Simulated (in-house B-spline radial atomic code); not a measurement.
Inner levels of thorium as electrons are removed. A shift is the extra binding of the orbital against the neutral atom ([Rn] 6d2 7s2). The density at the nucleus is averaged over the nuclear charge. Computed with an all-electron radial atomic-structure program (B-spline basis): Dirac-Hartree-Fock, average of the configuration, finite nuclei.

```json
{"ion": "Th24+", "configuration": "[Kr] 4d10 4f14 5s2 5p4", "shift of 4d5/2 (eV)": "556.3", "shift of 4d3/2 (eV)": "557.11", "shift of 4f5/2 (eV)": "558.32", "radius of 4d5/2 (bohr)": "0.36963", "radius of 4d3/2 (bohr)": "0.35941", "radius of 4f5/2 (bohr)": "0.35708", "Σ<r²> (bohr²)": "8.4529", "change of density at nucleus (bohr⁻³)": "438.14"}
{"ion": "Th25+", "configuration": "[Kr] 4d10 4f14 5s2 5p3", "shift of 4d5/2 (eV)": "594.42", "shift of 4d3/2 (eV)": "595.34", "shift of 4f5/2 (eV)": "596.63", "radius of 4d5/2 (bohr)": "0.36902", "radius of 4d3/2 (bohr)": "0.35883", "radius of 4f5/2 (bohr)": "0.35603", "Σ<r²> (bohr²)": "7.8283", "change of density at nucleus (bohr⁻³)": "597.84"}
{"ion": "Th26+", "configuration": "[Kr] 4d10 4f14 5s2 5p2", "shift of 4d5/2 (eV)": "633.01", "shift of 4d3/2 (eV)": "634.03", "shift of 4f5/2 (eV)": "635.41", "radius of 4d5/2 (bohr)": "0.36839", "radius of 4d3/2 (bohr)": "0.35824", "radius of 4f5/2 (bohr)": "0.35496", "Σ<r²> (bohr²)": "7.2207", "change of density at nucleus (bohr⁻³)": "759.5"}
{"ion": "Th27+", "configuration": "[Kr] 4d10 4f14 5s2 5p1", "shift of 4d5/2 (eV)": "672.06", "shift of 4d3/2 (eV)": "673.19", "shift of 4f5/2 (eV)": "674.67", "radius of 4d5/2 (bohr)": "0.36774", "radius of 4d3/2 (bohr)": "0.35763", "radius of 4f5/2 (bohr)": "0.35388", "Σ<r²> (bohr²)": "6.6295", "change of density at nucleus (bohr⁻³)": "922.38"}
{"ion": "Th28+", "configuration": "[Kr] 4d10 4f14 5s2", "shift of 4d5/2 (eV)": "711.57", "shift of 4d3/2 (eV)": "712.81", "shift of 4f5/2 (eV)": "714.41", "radius of 4d5/2 (bohr)": "0.36708", "radius of 4d3/2 (bohr)": "0.35701", "radius of 4f5/2 (bohr)": "0.35279", "Σ<r²> (bohr²)": "6.0539", "change of density at nucleus (bohr⁻³)": "1087"}
{"ion": "Th29+", "configuration": "[Kr] 4d10 4f14 5s1", "shift of 4d5/2 (eV)": "?", "shift of 4d3/2 (eV)": "?", "shift of 4f5/2 (eV)": "?", "radius of 4d5/2 (bohr)": "?", "radius of 4d3/2 (bohr)": "?", "radius of 4f5/2 (bohr)": "?", "Σ<r²> (bohr²)": "?", "change of density at nucleus (bohr⁻³)": "?"}
{"ion": "Th30+", "configuration": "[Kr] 4d10 4f14", "shift of 4d5/2 (eV)": "?", "shift of 4d3/2 (eV)": "?", "shift of 4f5/2 (eV)": "?", "radius of 4d5/2 (bohr)": "?", "radius of 4d3/2 (bohr)": "?", "radius of 4f5/2 (bohr)": "?", "Σ<r²> (bohr²)": "?", "change of density at nucleus (bohr⁻³)": "?"}
{"ion": "Th31+", "configuration": "[Kr] 4d10 4f13", "shift of 4d5/2 (eV)": "?", "shift of 4d3/2 (eV)": "?", "shift of 4f5/2 (eV)": "?", "radius of 4d5/2 (bohr)": "?", "radius of 4d3/2 (bohr)": "?", "radius of 4f5/2 (bohr)": "?", "Σ<r²> (bohr²)": "?", "change of density at nucleus (bohr⁻³)": "?"}
{"ion": "Th32+", "configuration": "[Kr] 4d10 4f12", "shift of 4d5/2 (eV)": "912.74", "shift of 4d3/2 (eV)": "915.47", "shift of 4f5/2 (eV)": "921.9", "radius of 4d5/2 (bohr)": "0.36061", "radius of 4d3/2 (bohr)": "0.35111", "radius of 4f5/2 (bohr)": "0.34251", "Σ<r²> (bohr²)": "4.6486", "change of density at nucleus (bohr⁻³)": "-9916.95"}
{"ion": "Th33+", "configuration": "[Kr] 4d10 4f11", "shift of 4d5/2 (eV)": "972.5", "shift of 4d3/2 (eV)": "975.84", "shift of 4f5/2 (eV)": "984.81", "radius of 4d5/2 (bohr)": "0.35821", "radius of 4d3/2 (bohr)": "0.34889", "radius of 4f5/2 (bohr)": "0.33878", "Σ<r²> (bohr²)": "4.4466", "change of density at nucleus (bohr⁻³)": "-9506.26"}
{"ion": "Th34+", "configuration": "[Kr] 4d10 4f10", "shift of 4d5/2 (eV)": "1033.17", "shift of 4d3/2 (eV)": "1037.12", "shift of 4f5/2 (eV)": "1048.8", "radius of 4d5/2 (bohr)": "0.35582", "radius of 4d3/2 (bohr)": "0.34667", "radius of 4f5/2 (bohr)": "0.33515", "Σ<r²> (bohr²)": "4.2526", "change of density at nucleus (bohr⁻³)": "-9076.91"}
{"ion": "Th35+", "configuration": "[Kr] 4d10 4f9", "shift of 4d5/2 (eV)": "1094.73", "shift of 4d3/2 (eV)": "1099.3", "shift of 4f5/2 (eV)": "1113.87", "radius of 4d5/2 (bohr)": "0.35344", "radius of 4d3/2 (bohr)": "0.34446", "radius of 4f5/2 (bohr)": "0.33162", "Σ<r²> (bohr²)": "4.0662", "change of density at nucleus (bohr⁻³)": "-8628.93"}
{"ion": "Th36+", "configuration": "[Kr] 4d10 4f8", "shift of 4d5/2 (eV)": "1157.17", "shift of 4d3/2 (eV)": "1162.38", "shift of 4f5/2 (eV)": "1180.02", "radius of 4d5/2 (bohr)": "0.35108", "radius of 4d3/2 (bohr)": "0.34226", "radius of 4f5/2 (bohr)": "0.32819", "Σ<r²> (bohr²)": "3.887", "change of density at nucleus (bohr⁻³)": "-8162.36"}
{"ion": "Th37+", "configuration": "[Kr] 4d10 4f7", "shift of 4d5/2 (eV)": "1220.49", "shift of 4d3/2 (eV)": "1226.36", "shift of 4f5/2 (eV)": "1247.23", "radius of 4d5/2 (bohr)": "0.34873", "radius of 4d3/2 (bohr)": "0.34006", "radius of 4f5/2 (bohr)": "0.32484", "Σ<r²> (bohr²)": "3.7145", "change of density at nucleus (bohr⁻³)": "-7677.14"}
{"ion": "Th38+", "configuration": "[Kr] 4d10 4f6", "shift of 4d5/2 (eV)": "1284.68", "shift of 4d3/2 (eV)": "1291.21", "shift of 4f5/2 (eV)": "1315.5", "radius of 4d5/2 (bohr)": "0.3464", "radius of 4d3/2 (bohr)": "0.33788", "radius of 4f5/2 (bohr)": "0.32159", "Σ<r²> (bohr²)": "3.5483", "change of density at nucleus (bohr⁻³)": "-7173.29"}
{"ion": "Th39+", "configuration": "[Kr] 4d10 4f5", "shift of 4d5/2 (eV)": "1349.74", "shift of 4d3/2 (eV)": "1356.94", "shift of 4f5/2 (eV)": "1384.82", "radius of 4d5/2 (bohr)": "0.34408", "radius of 4d3/2 (bohr)": "0.33571", "radius of 4f5/2 (bohr)": "0.31842", "Σ<r²> (bohr²)": "3.3882", "change of density at nucleus (bohr⁻³)": "-6650.83"}
```

(1) Fill in the row of Th29+.

(2) Fill in the row of Th30+.

(3) Fill in the row of Th31+.

Answers

(1) shift of 4d5/2 (eV): 753.54; shift of 4d3/2 (eV): 754.95; shift of 4f5/2 (eV): 756.67; radius of 4d5/2 (bohr): 0.36626; radius of 4d3/2 (bohr): 0.35629; radius of 4f5/2 (bohr): 0.35156; Σ<r²> (bohr²): 5.5607; change of density at nucleus (bohr⁻³): -4696.93.

(2) shift of 4d5/2 (eV): 795.94; shift of 4d3/2 (eV): 797.53; shift of 4f5/2 (eV): 799.39; radius of 4d5/2 (bohr): 0.36543; radius of 4d3/2 (bohr): 0.35556; radius of 4f5/2 (bohr): 0.35032; Σ<r²> (bohr²): 5.0791; change of density at nucleus (bohr⁻³): -10682.4.

(3) shift of 4d5/2 (eV): 853.88; shift of 4d3/2 (eV): 856.03; shift of 4f5/2 (eV): 860.09; radius of 4d5/2 (bohr): 0.36302; radius of 4d3/2 (bohr): 0.35333; radius of 4f5/2 (bohr): 0.34636; Σ<r²> (bohr²): 4.8593; change of density at nucleus (bohr⁻³): -10309.

Timing: 17 timed runs behind this took 0.77 to 2 s of wall time each (median 1 s), on one thread (processor not recorded).
